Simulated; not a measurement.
Isolated molecules relaxed with PBE0-D4/def2-TZVP; ΔE leaves out vibrations. CCSD(T)/CBS is the MP2 limit (def2-TZVPP, def2-QZVPP) plus CCSD(T) − MP2 in def2-TZVPP, frozen cores. Functionals use def2-TZVPP. B3LYP here is the variant with VWN-RPA as its local correlation; programs differ in this. For Ga outer-core shells are correlated without core-valence functions, which leaves a few kJ/mol of doubt a bond. Scalar relativity is left out up to krypton. One conformer a species, not always the lowest.

`[OH][Ga]([OH])[O][SiH3]` + `N=C=C(O)F` → `OC(F)=C=N[SiH3]` + `[OH][Ga]([OH])[OH]`  (ligand exchange at the Si–O bond)

(1) Is it downhill or uphill in electronic energy at CCSD(T)/CBS, and by how much? (Estimate.)

(2) What do these levels give: r2SCAN-D4, PBE0-D4, r2SCAN, B3LYP, MP2/def2-TZVPP, CCSD(T)/def2-TZVPP, HF/def2-QZVPP, MP2/def2-QZVPP, SCS-MP2/def2-QZVPP, HF/CBS(def2), MP2/CBS(def2), CCSD/CBS(def2)? (Best estimate.)

Largest T1 diagnostic among the species: 0.014.

Answers

(1) Computed: Uphill: ΔE = +50.4 kJ/mol.

(2) Computed: r2SCAN-D4 48.7, PBE0-D4 46.0, r2SCAN 48.6, B3LYP 47.9, MP2/def2-TZVPP 47.4, CCSD(T)/def2-TZVPP 52.7, HF/def2-QZVPP 61.5, MP2/def2-QZVPP 46.3, SCS-MP2/def2-QZVPP 50.0, HF/CBS(def2) 61.6, MP2/CBS(def2) 45.1, CCSD/CBS(def2) 52.2 kJ/mol.

In def2-TZVPP, CCSD(T) changes the Hartree–Fock value by −8.1 kJ/mol (the triples alone add −1.9 kJ/mol) and MP2 changes it by −13.4 kJ/mol. From PBE to PBE0 (25 % exact exchange), in def2-TZVPP and without D4, ΔE moves by +4.5 kJ/mol.

Wall times of runs on species here (7 to 10 atoms): PBE0-D4/def2-TZVPP single point (4 runs), 2.3 to 5.5 s each on 2 to 4 threads; PBE0-D4/def2-TZVP vibrational analysis (2 runs), 87 to 92 s each on 2 threads. They ran on various AMD EPYC and Arm Neoverse processors. The hosts were shared, and the program was a development build.
